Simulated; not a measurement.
All-electron atom: No0.5+ in [Rn] 5f14 7s1.5 (fractional occupations, a model configuration). All-electron calculation, scalar-relativistic Kohn-Sham, PBE, spin-unpolarised, spherical densities, finite nucleus; Fermi nuclear charge, rms radius 5.9 fm (estimated from 0.836 A^(1/3) + 0.57 fm). Program: a radial shooting solver on a logarithmic mesh with Libxc functionals.

Normalised radial functions P(r) = r R(r), r in bohr:

```
   r/bohr * 5s, o 6s, + 5f (the largest magnitude, 1.59, reaches the edge; | marks zero, & curves that meet)
 0.002078                             + o  *
 0.002862                             +  o  *
 0.003941                             +  o  *
 0.005428                             + o   *
 0.007475                             + o *
  0.01029                             +o*
  0.01418                            &+
  0.01952                        *  o +
  0.02688                     *   o   +
  0.03702                     *    o  +
  0.05099                            &|+
  0.07021                             | + o   *
  0.09592                             |   +o      *
   0.1321                             |o *   +
   0.1819                *      o     |        +
   0.2505               *        o    |       +
    0.345                             |+   o  *
   0.4751                    +        |         o                *
   0.6543            +               o|                      *
    0.901            +o               |        *
    1.241           o    +            | *
    1.709                   o +       *
    2.353                         +o  *
    3.241                           +o*
    4.463                            +&
    6.146                             &
    8.464                             &
    11.66                             &
```

5s: eigenvalue -475.24 eV, 4 radial nodes at r = 0.0126, 0.0535, 0.139, 0.314 bohr, <r> = 0.546 bohr, 90 % of the charge inside 0.768 bohr. 6s: eigenvalue -67.013 eV, 5 radial nodes at r = 0.0126, 0.0533, 0.138, 0.300, 0.637 bohr, <r> = 1.21 bohr, 90 % of the charge inside 1.72 bohr. 5f: eigenvalue -9.172 eV, 1 radial node at r = 0.356 bohr, <r> = 1.06 bohr, 90 % of the charge inside 1.71 bohr.

Run time: the run behind this took 0.21 s of wall time on one thread (processor not recorded).
